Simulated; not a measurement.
Results of a calculation; reference values are marked as such.
The einsteinium ion Es2+, configuration [Rn] 5f11.

Level of theory: scalar-relativistic Kohn-Sham, PBEsol, spin-polarised, spherical densities, point nucleus; open shells are filled with parallel spins first (spin-orbit coupling, left out, can overturn this in heavy ions); hard spherical wall at 3.5 bohr (a radial shooting solver on a logarithmic mesh with Libxc functionals).

Energy parts (eV):
| part | energy |
|---|---|
| total | -920350.54 |
| kinetic | 1124327.69 |
| electron-nucleus | -2367973.26 |
| Hartree | 337790.61 |
| exchange-correlation | -14495.58 |

Orbitals (lengths in bohr, moments of r in powers of bohr; <r^-3> diverges for s and p1/2; r(max) is where P^2 peaks):
orbital  occ.  eigenvalue (eV)      <r>    r(max)  <r^-3>   <1/r>
1s up       1        -139342.8  0.01216  0.007037       -   141.9
1s down     1        -139342.8  0.01216  0.007037       -   141.9
2s up       1        -26821.93  0.05105   0.04288       -   33.44
2s down     1        -26821.91  0.05105   0.04288       -   33.44
2p up       3        -21608.61  0.04873   0.03757   65400   26.55
2p down     3        -21608.59  0.04873   0.03757   65400   26.55
3s up       1        -6934.010   0.1320    0.1221       -   12.21
3s down     1        -6933.613   0.1320    0.1221       -   12.21
3p up       3        -5513.130   0.1382    0.1270   16330   10.31
3p down     3        -5512.709   0.1382    0.1270   16340   10.31
3d up       5        -4428.687   0.1262    0.1042    1685   9.473
3d down     5        -4428.351   0.1262    0.1042    1685   9.473
4s up       1        -1846.731   0.2838    0.2710       -   5.347
4s down     1        -1846.463   0.2838    0.2710       -   5.347
4p up       3        -1384.702   0.3094    0.2937    4465   4.592
4p down     3        -1384.471   0.3094    0.2937    4465   4.592
4d up       5        -971.8192   0.3198    0.2961   425.8   4.143
4d down     5        -971.5614   0.3198    0.2961   425.8   4.143
4f up       7        -551.4969   0.3101    0.2535   97.96   3.805
4f down     7        -551.1051   0.3101    0.2536   97.96   3.805
5s up       1        -431.0644   0.5774    0.5525       -   2.467
5s down     1        -429.8616   0.5769    0.5522       -   2.470
5p up       3        -283.6330   0.6555    0.6190    1143   2.094
5p down     3        -282.1119   0.6548    0.6185    1147   2.097
5d up       5        -143.2589   0.7592    0.6913   90.97   1.755
5d down     5        -141.5027   0.7586    0.6905   91.32   1.757
5f up       7         -16.6730    1.111    0.8498   10.63   1.189
5f down     4         -14.9891    1.121    0.8496   10.51   1.182
6s up       1         -70.8421    1.276     1.163       -   1.039
6s down     1         -69.3026    1.281     1.165       -   1.034
6p up       3         -36.9275    1.573     1.420   174.9  0.8123
6p down     3         -35.8119    1.582     1.427   171.0  0.8059
6d up       0          -6.4398    1.948     1.895   10.68  0.6277
6d down     0          -5.7475    1.957     1.907   10.44  0.6234
7s up       0          -0.9332    2.175     2.365       -  0.6057
7s down     0          -0.3388    2.176     2.371       -  0.6059
7p up       0          17.5024    2.179     2.569   137.9  0.6314
7p down     0          18.1558    2.177     2.575   138.3  0.6326

The highest occupied level is 5f down at -14.989 eV. The pressure on the wall is 102 GPa. Spin moment in Bohr magnetons: 3.

Time and hardware: the calculation behind this took 0.47 s (wall time) on one thread (processor not recorded).
